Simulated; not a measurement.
Consider the formal exchange of groups at a Y–N bond: `[CH3][Y]([NH2])[F]` + `CC1=C(O)C1` → `[CH3][Y]([CH3])[F]` + `NC1=C(O)C1`.

Isolated molecules relaxed with PBE0-D4/def2-TZVP; ΔE leaves out vibrations. CCSD(T)/CBS adds triple-zeta CCSD(T) − MP2 to the extrapolated MP2 energy (def2 sets, frozen cores). Functionals use def2-TZVPP. Elements past krypton have def2 core potentials. For Y outer-core shells are correlated without core-valence functions, which leaves a few kJ/mol of doubt a bond. Each species was taken in one conformer, which may not be the lowest.

```
          level  ΔE (kJ/mol)  difference from CCSD(T)/CBS
        PBE0-D4        145.2                        -11.7
        ωB97X-V        153.5                         -3.4
        ωB97M-V        153.1                         -3.8
            PBE        140.1                        -16.8
           PBE0        145.1                        -11.8
CCSD/def2-TZVPP        159.2                          2.3
  HF/def2-QZVPP        165.3                          8.4
 MP2/def2-QZVPP        161.5                          4.6
   HF/CBS(def2)        165.3                          8.4
 CCSD/CBS(def2)        158.4                          1.5
    CCSD(T)/CBS        156.9                            0
```

Largest T1 diagnostic among the species: 0.013.

From PBE to PBE0 (25 % exact exchange), in def2-TZVPP and without D4, ΔE moves by +5.1 kJ/mol. In def2-TZVPP, CCSD(T) changes the Hartree–Fock value by −7.7 kJ/mol (the triples alone add −1.5 kJ/mol) and MP2 changes it by −3.4 kJ/mol.

CCSD(T)/CBS has its own doubt, a few kJ/mol and more with outer-core shells, so smaller differences from it don't rank the levels.

Wall-clock times of runs on species here (9 to 11 atoms): PBE0-D4/def2-TZVPP single point (4 runs), 1.7 to 4.2 s each; B97M-V/def2-TZVPP single point (3 runs), 8 to 12 s each; PBE0-D4/def2-TZVP relaxation (4 runs), 17 to 62 s each; CCSD(T)/def2-TZVPP single point (4 runs), 90 s to 3.1 min each. They ran on 2 to 4 threads of various AMD EPYC, Arm Neoverse and Intel Xeon processors. The hosts were shared, and the program was a development build.
